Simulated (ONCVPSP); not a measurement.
**Scattering properties, ONCV potential for Ra (Z = 88)**

ONCVPSP 4.0.1 input, shortened (lines: element, Z, core and valence counts, functional; n l f; lmax; l rc ep ncon nbas qcut; lloc lpopt rc5 dvloc0; l nproj debl; icmod fcfact rcfact), PBE, scalar-relativistic:

```
  Ra 88.00   13    3        4      upf
    1    0    2.00
    2    0    2.00
    2    1    6.00
    3    0    2.00
    3    1    6.00
    3    2   10.00
    4    0    2.00
    4    1    6.00
    4    2   10.00
    4    3   14.00
    5    0    2.00
    5    1    6.00
    5    2   10.00
    6    0    2.00
    6    1    6.00
    7    0    1.75
    2
    0    2.75    0.00    4    7    5.30
    1    2.80    0.00    4    7    5.90
    2    2.45    0.38    4    7    3.40
    4    3    2.45    0.00
    0    2    3.30
    1    2    1.40
    2    2    0.80
    3    4.25    1.65
```

In the d channel the program set the typed energies aside and used 0.050, 0.850 Ha.

The phase is arctan(r·R′/R) of the radial function R(r), unwrapped; energies in Ha, scanned from -3 to 5 Ha. A pole is an energy at which the radial function vanishes at the test radius. The pseudo phase is shifted by a multiple of π to meet the all-electron one at the reference energy, and phase errors are pseudo minus all-electron; the curves can meet again beyond the range given. Levels narrower than the energy grid can be missing from the lists of poles.

Task: For each channel, where are the poles, and over which energies does the pseudopotential scatter like the atom?

Result:

```
channel  radius (bohr)  reference energy (Ha)  poles, all-electron      poles, pseudo  unbroken range about the reference energy with phases within 0.05 rad  phase error 1 Ha above the reference energy (rad)
      s           2.80                  -0.16          -1.20, 2.25  -1.20, 2.09, 3.91                                                              below 2.5                                             -0.005
      p           2.85                  -0.66          -0.34, 3.09        -0.34, 3.06                                                              below 4.4                                             -0.000
      d           2.48                   0.05          -2.58, 1.52         1.52, 4.69                                                            -2.4 to 2.6                                             -0.000
```

Phases in the s channel:

```tsv
E (Ha)	all-electron	pseudo
-2.98	1.362	1.362
-2.76	1.346	1.346
-2.54	1.325	1.325
-2.32	1.296	1.296
-2.10	1.252	1.252
-1.88	1.168	1.168
-1.66	0.918	0.917
-1.44	-0.810	-0.810
-1.22	-1.550	-1.550
-1.00	-1.705	-1.705
-0.78	-1.798	-1.798
-0.56	-1.889	-1.889
-0.34	-2.012	-2.012
-0.12	-2.224	-2.224
0.10	-2.677	-2.677
0.32	-3.482	-3.486
0.54	-4.062	-4.067
0.76	-4.324	-4.329
0.98	-4.458	-4.463
1.20	-4.538	-4.544
1.42	-4.593	-4.600
1.64	-4.633	-4.643
1.86	-4.666	-4.678
2.08	-4.693	-4.712
2.30	-4.718	-4.746
2.52	-4.742	-4.788
2.74	-4.766	-4.855
2.96	-4.792	-5.041
3.18	-4.822	-6.899
3.40	-4.860	-7.668
3.62	-4.913	-7.785
3.84	-4.996	-7.840
4.06	-5.156	-7.880
4.28	-5.569	-7.917
4.50	-6.606	-7.958
4.72	-7.281	-8.014
4.94	-7.513	-8.104
```

The ONCVPSP run behind this needed 4.5 s on one thread (processor not recorded).
